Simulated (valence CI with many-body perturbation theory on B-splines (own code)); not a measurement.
Results of a calculation; reference values are marked as such.
**From CI to CI+MBPT in Bk56+**

Level of theory: valence CI with perturbative core correlation (CI+MBPT): five valence electrons over a frozen Dirac-Fock core [Kr], radial functions for each j: 7 s, 7 p, 8 d, 6 f, 4 g, 1 h, with the one-electron correlation potential Σ1, the two-electron term Σ2, the three-electron term Σ3, Breit, model QED; selected CI, second order for the rest (own B-spline code, finite nucleus).

The last digits are not significant, and no measured levels were compared; by estimate large intervals hold to a few tenths of a per cent, small ones and those within an open d or f shell to about a per cent. The list stops below the first excitations out of the core. Only levels of the ground parity were solved; by the run's estimate the other parity begins above the list, which can be wrong where configurations are misplaced.

Each rung adds one term. CI alone is the Dirac-Coulomb CI over the frozen core; QED comes last and gives the full result, which names the levels. Energies are above (4d3/2^4 4d5/2) J=5/2 on the same rung, in cm⁻¹.

Levels are named by their leading jj configuration (3d3/2^4 stands for four electrons in 3d with j = 3/2), which in mixed levels can hold well under half, so a name can repeat and another be missing. Letters in brackets count levels of one name in rising energy.

```csv
Level,CI alone,Σ1,Σ2,Σ3,Breit,QED,Full
(4d3/2^3 4d5/2^2) J=5/2 [a],548213,+1628,+2872,+967,-9584,+1421,545516
(4d3/2^3 4d5/2^2) J=7/2 [a],605073,+1635,+474,-93,-10952,+1414,597551
(4d3/2^3 4d5/2^2) J=3/2 [a],610376,+1629,+2063,-400,-9172,+1415,605910
(4d3/2^3 4d5/2^2) J=11/2,620770,+1653,-1371,-236,-13985,+1414,608245
(4d3/2^3 4d5/2^2) J=9/2,642636,+1655,-1357,-486,-12264,+1420,631603
(4d3/2^3 4d5/2^2) J=5/2 [b],658315,+1653,-362,-697,-10919,+1424,649414
(4d3/2^3 4d5/2^2) J=7/2 [b],678638,+1658,-1706,-1492,-11159,+1418,667357
(4d3/2^3 4d5/2^2) J=1/2,678053,+1672,+38,-1057,-9663,+1436,670478
(4d3/2^3 4d5/2^2) J=3/2 [b],760710,+1672,+1250,-2238,-9021,+1439,753812
(4d3/2^2 4d5/2^3) J=5/2 [a],1143590,+3241,+5241,+539,-18976,+2828,1136460
(4d3/2^2 4d5/2^3) J=7/2 [a],1191410,+3266,+2631,-151,-20622,+2833,1179360
(4d3/2^2 4d5/2^3) J=11/2,1202040,+3284,+869,-119,-23522,+2827,1185380
(4d3/2^2 4d5/2^3) J=9/2 [a],1207320,+3274,+1513,-383,-22233,+2833,1192320
(4d3/2^2 4d5/2^3) J=1/2 [a],1221760,+3271,+3021,-685,-18626,+2829,1211570
(4d3/2^2 4d5/2^3) J=13/2,1234080,+3300,-1049,-635,-25945,+2828,1212580
(4d3/2^2 4d5/2^3) J=3/2 [a],1228460,+3250,+6165,-1077,-18866,+2829,1220760
(4d3/2^2 4d5/2^3) J=5/2 [b],1237070,+3272,+2335,-1044,-20313,+2835,1224150
(4d3/2^2 4d5/2^3) J=9/2 [b],1265870,+3269,+3167,-1312,-21720,+2836,1252100
(4d3/2^2 4d5/2^3) J=7/2 [b],1279140,+3289,+250,-1749,-22109,+2834,1261660
(4d3/2^2 4d5/2^3) J=3/2 [b],1284240,+3271,+967,-2432,-20510,+2822,1268360
(4d3/2^2 4d5/2^3) J=5/2 [c],1279340,+3267,+3821,-1629,-19158,+2834,1268480
(4d3/2^2 4d5/2^3) J=1/2 [b],1309800,+3263,+3502,-2469,-19007,+2827,1297910
(4d3/2^2 4d5/2^3) J=7/2 [c],1316910,+3279,+2361,-2381,-21111,+2834,1301890
(4d3/2^2 4d5/2^3) J=9/2 [c],1359160,+3293,-166,-2493,-21631,+2839,1341010
(4d3/2^2 4d5/2^3) J=3/2 [c],1420830,+3287,-735,-3480,-18794,+2830,1403940
(4d3/2^2 4d5/2^3) J=5/2 [d],1442890,+3291,+687,-3719,-18886,+2847,1427110
```

The middle columns are the shifts that each term adds.

How does the ionisation energy move along the ladder, and which term matters most?

CI alone 3466.6, + Σ1 3469.5, + Σ2 3473.4, + Σ3 3473.4, + Breit 3471.4, + QED 3471.5 eV. The largest step is Σ2, 3.9 eV. NIST lists 3469 ± 5 eV (theoretical).

Timing: the run behind this took 3 min (wall time) on one thread of Arm Neoverse V2. The host was shared with other jobs.
